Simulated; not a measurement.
All-electron atom: Cf47+ in [Kr] 4d10 4f5.

Method: scalar-relativistic Kohn-Sham, exchange-only LDA, spin-polarised, spherical densities, point nucleus; open shells are filled with parallel spins first (spin-orbit coupling, left out, can overturn this in heavy ions); computed with a radial shooting solver on a logarithmic mesh with Libxc functionals.

Energy parts (eV):
| part | energy |
|---|---|
| total | -857443.44 |
| kinetic | 1049003.00 |
| electron-nucleus | -2093631.88 |
| Hartree | 198624.23 |
| exchange | -11438.79 |

Orbitals (lengths in bohr, moments of r in powers of bohr; r(90%) holds 90 % of the orbital's charge):
| orbital | occ. | eigenvalue (eV) | r(90%) | <r> |
|---|---|---|---|---|
| 1s up | 1 | -137837.5 | 0.0231 | 0.01237 |
| 1s down | 1 | -137837.5 | 0.0231 | 0.01237 |
| 2s up | 1 | -28106.38 | 0.0814 | 0.05191 |
| 2s down | 1 | -28105.82 | 0.0814 | 0.05191 |
| 2p up | 3 | -23154.76 | 0.0809 | 0.04936 |
| 2p down | 3 | -23154.22 | 0.0809 | 0.04935 |
| 3s up | 1 | -8762.803 | 0.196 | 0.1337 |
| 3s down | 1 | -8753.502 | 0.196 | 0.1336 |
| 3p up | 3 | -7405.198 | 0.208 | 0.1393 |
| 3p down | 3 | -7395.191 | 0.208 | 0.1392 |
| 3d up | 5 | -6359.558 | 0.196 | 0.1269 |
| 3d down | 5 | -6351.575 | 0.196 | 0.1268 |
| 4s up | 1 | -3668.565 | 0.394 | 0.2772 |
| 4s down | 1 | -3655.652 | 0.395 | 0.2775 |
| 4p up | 3 | -3197.942 | 0.425 | 0.2967 |
| 4p down | 3 | -3186.083 | 0.425 | 0.2971 |
| 4d up | 5 | -2789.122 | 0.437 | 0.2990 |
| 4d down | 5 | -2777.351 | 0.437 | 0.2995 |
| 4f up | 5 | -2407.244 | 0.415 | 0.2776 |
| 4f down | 0 | -2393.307 | 0.416 | 0.2782 |

The highest occupied level is 4f up at -2407.2 eV. Spin moment in Bohr magnetons: 5. For comparison, the ionisation energy in NIST's Atomic Spectra Database is 2410 eV (theoretical). In exact Kohn-Sham theory the highest level is minus the ionisation energy, but local and semilocal functionals leave it too shallow, through self-interaction and a potential that decays too fast; potentials with the right tail come closer. Summed over all electrons, <r^2> = 2.623 bohr^2, which gives a Langevin (diamagnetic) susceptibility term of -2.08 x 10^-6 cm^3/mol. The density falls to 0.001 e/bohr^3 at r = 0.88 bohr.

The calculation behind this needed 0.23 s (wall time) on one thread (processor not recorded).
